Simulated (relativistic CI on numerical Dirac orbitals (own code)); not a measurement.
**Og⁴⁴⁺: computed level list**

Computed by Dirac-Coulomb-Breit CI, separate exchange-only KLI orbitals for each configuration, model QED, unscaled Slater integrals (own radial code, finite nucleus).

Configuration list (outside the closed core [Kr] 4d10 4f14): 5s²5p⁶5d⁶, 5s²5p⁶5d⁵5f, 5s²5p⁵5d⁷, 5s²5p⁶5d⁵5g, 5s²5p⁶5d⁵6s, 5s²5p⁵5d⁶5f, 5s5p⁶5d⁷, 5s²5p⁶5d⁴5f6s, 5s²5p⁶5d⁵6p, 5s²5p⁵5d⁶5g, 5s5p⁶5d⁶5f, 5s²5p⁶5d⁴6s6p, 5s²5p⁶5d⁵7s, 5s²5p⁶5d⁵8s, 5s²5p⁶5d⁴6s², 5s²5p⁶5d³5f6s², 5s²5p⁶5d³5g6s², 5s²5p⁵5d⁴5f6s², 5p⁶5d⁸, 5p⁵5d⁹, 5p⁵5d⁸5f. Double excitations out of closed p, d and f shells are left out; levels of such configurations are missing from the list, as are those of other unlisted configurations, and high levels can miss mixing partners. These lack a partner that the ground configuration has and come out too high: 5s²5p⁵5d⁶5g.

The lowest level is 5s²5p⁶5d⁶ ³F4, with 42 % of that term; Hund's rules for 5s²5p⁶5d⁶ give ⁵D with J = 4, of which the calculation keeps J, while another term leads.

```tsv
No.	Configuration	Term	J	E (cm⁻¹)	%	Next component (%)
1	5s²5p⁶5d⁶	³F	4	0	42	24 ⁵D
2	5s²5p⁶5d⁶	³P	2	24488	35	23 ³D
3	5s²5p⁶5d⁶	³P	0	89871	59	30 ¹S
4	5s²5p⁶5d⁶	⁵D	3	409007	54	28 ³F
5	5s²5p⁶5d⁶	⁵D	4	410480	46	22 ³H
6	5s²5p⁶5d⁶	⁵D	1	425715	40	31 ³P
7	5s²5p⁶5d⁶	³G	5	435678	62	37 ³H
8	5s²5p⁶5d⁶	³H	6	437128	62	37 ¹I
9	5s²5p⁶5d⁶	³F	2	458700	46	26 ³P
10	5s²5p⁶5d⁶	³D	3	463378	33	25 ³G
11	5s²5p⁶5d⁶	³P	0	485758	54	39 ¹S
12	5s²5p⁶5d⁶	³P	1	505128	74	20 ³D
13	5s²5p⁶5d⁶	¹G	4	508570	49	24 ³F
14	5s²5p⁶5d⁶	³F	3	510534	59	35 ¹F
15	5s²5p⁶5d⁶	¹D	2	511644	29	25 ³P
16	5s²5p⁶5d⁶	⁵D	2	837243	66	21 ³P
17	5s²5p⁶5d⁶	⁵D	0	845974	66	31 ¹S
18	5s²5p⁶5d⁶	³H	4	855494	41	33 ³F
19	5s²5p⁶5d⁶	⁵D	3	861519	37	18 ³G
20	5s²5p⁶5d⁶	³H	5	868989	62	37 ³G
21	5s²5p⁶5d⁶	¹I	6	880285	62	37 ³H
22	5s²5p⁶5d⁶	³F	3	889556	44	34 ³G
23	5s²5p⁶5d⁶	³D	1	891039	51	37 ³P
24	5s²5p⁶5d⁶	¹G	4	901148	47	39 ³G
25	5s²5p⁶5d⁶	³F	2	905223	35	30 ³P
26	5s²5p⁶5d⁶	³F	2	944680	61	24 ³P
27	5s²5p⁶5d⁶	³F	4	955121	62	33 ¹G
28	5s²5p⁶5d⁶	¹D	2	1004564	71	11 ³P
29	5s²5p⁶5d⁶	¹S	0	1062654	76	22 ³P
30	5s²5p⁶5d⁶	³P	1	1290142	57	43 ⁵D
31	5s²5p⁶5d⁶	¹G	4	1327934	33	25 ³F
32	5s²5p⁶5d⁶	³P	2	1343340	26	26 ¹D
33	5s²5p⁶5d⁶	³F	3	1348912	36	22 ¹F
34	5s²5p⁶5d⁶	³P	0	1764362	62	22 ¹S
35	5d⁵(2F)5f	³H°	4	1867468	20	19 ³G°
36	5d⁵(2F)5f	³G°	3	1876785	19	19 ³F°
37	5d⁵(2F)5f	³F°	2	1891303	25	17 ³D°
38	5d⁵(2D)5f	³D°	1	1906999	23	22 ⁵D°
39	5d⁵(2D)5f	³H°	5	1908303	19	17 ³G°
40	5d⁵(2D)5f	³P°	0	1918858	45	38 ⁵D°
41	5p⁵5d⁷(4F)	⁵G°	6	1936621	55	35 ³H°
42	5p⁵5d⁷(2G)	³G°	5	1949886	40	30 ⁵F°
43	5p⁵5d⁷(2P)	³D°	3	1957862	44	16 ³F°
44	5p⁵5d⁷(2D)	³P°	0	1961959	59	33 ¹S°
45	5p⁵5d⁷(2P)	³P°	2	1969578	22	17 ³D°
46	5p⁵5d⁷(2D)	³F°	4	1982079	21	16 5s²5p⁶5d⁵5f ³F°
47	5d⁵(2D)5f	³H°	6	2025467	29	25 ⁵G°
48	5p⁵5d⁷(2D)	³P°	2	2028173	33	29 ¹D°
49	5p⁵5d⁷(2D)	³F°	4	2030807	46	19 ⁵D°
50	5p⁵5d⁷(2D)	³D°	3	2067214	40	11 ³F°
51	5p⁵5d⁷(2D)	³D°	3	2079525	30	15 ⁵P°
52	5p⁵5d⁷(4F)	³F°	4	2084672	20	12 5s²5p⁶5d⁵5f ³F°
53	5p⁵5d⁷(2D)	¹P°	1	2091129	17	16 ³D°
54	5d⁵(2D)5f	³G°	5	2098261	19	16 ³H°
55	5p⁵5d⁷(2D)	³P°	1	2106612	21	17 ³S°
56	5d⁵(2F)5f	³D°	2	2112158	17	12 ⁵D°
57	5s²5p⁶5d⁵5f	³G°	3	2113047	15	14 ³F°
58	5d⁵(2D)5f	³D°	1	2174260	25	14 ⁵F°
59	5d⁵(4G)5f	⁵I°	4	2266855	20	20 ³H°
60	5d⁵(2F)5f	³G°	3	2269407	20	18 ⁷F°
61	5d⁵(6S)5f	⁷F°	2	2276036	23	19 ³F°
62	5d⁵(4P)5f	⁵D°	0	2279658	28	28 ³P°
63	5d⁵(6S)5f	⁷F°	1	2281163	26	25 ³D°
64	5d⁵(4G)5f	⁵I°	5	2288521	24	22 ³H°
65	5d⁵(2G)5f	³K°	6	2290657	28	28 ³I°
66	5d⁵(2F)5f	³I°	5	2294256	19	18 ³G°
67	5d⁵(4D)5f	⁵G°	3	2295734	21	21 ⁵H°
68	5d⁵(4G)5f	³G°	4	2299153	20	18 ⁵H°
69	5d⁵(4D)5f	⁵G°	2	2300716	44	17 ³F°
70	5d⁵(2H)5f	³K°	7	2307489	31	20 ³L°
```

Energies count from the lowest computed level; ° marks odd parity. Percentages are summed over parent terms; the parents shown are those of the largest component, closed shells are left out there.

The mean weight of the leading LS term, summed over parents, in these 70 levels is 39 %, and that of the leading jj configuration (from the same eigenvectors) 91 %, so jj coupling describes them better and the LS labels are nominal.

At this charge energies of transitions that change n are usually good to better than 1 %, and those within a shell (Δn = 0) to a few per cent.

LS names give the leading component of a level, which can be under half, so a name can repeat, a term be missing and a line seem to break the LS rules.

The run behind this needed 19 s of wall time on one thread of Arm Neoverse V1. The host was shared, so the time is rough.
